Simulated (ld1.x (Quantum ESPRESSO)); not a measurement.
## PBE TM dataset for astatine (At), scalar-relativistic all-electron reference.

* Element: At
* Generator: ld1.x (Quantum ESPRESSO) 7.5
* Type: norm-conserving Troullier–Martins (Kleinman–Bylander form)
* Functional: PBE
* Relativity: scalar-relativistic
* Frozen core: [Xe] 4f14 5d10
* Valence charge: 7
* Reference configuration: 6s2 6p5
* Partial waves: 6s (bound): rc 1.88 bohr; 6d channel at 0.2 Ry: rc 1.88 bohr; 6p (bound): rc 2.42 bohr
* Local potential: the p channel
* Core correction: none

- Cutoffs needed: 30 Ry and 55 Ry (the cutoffs (Ry, on a coarse ladder) from which the occupation-weighted sum of valence levels, in a spherical-Bessel basis at the reference potential, stays within 10 and 1 mRy of its value at 400 Ry)
- Ghost test: ghost state, extra bound levels that the all-electron valence spectrum of the same l lacks: d at -47.4 eV; a true bound ghost makes a file unfit for plane-wave use (spherical-Bessel basis up to 400 Ry, 20 bohr box)
- Largest excitation error: -97 meV (all-electron minus pseudo) for 6s2 6p1, out of 7 test configurations

The run behind this took 1.6 s on one thread (processor not recorded).
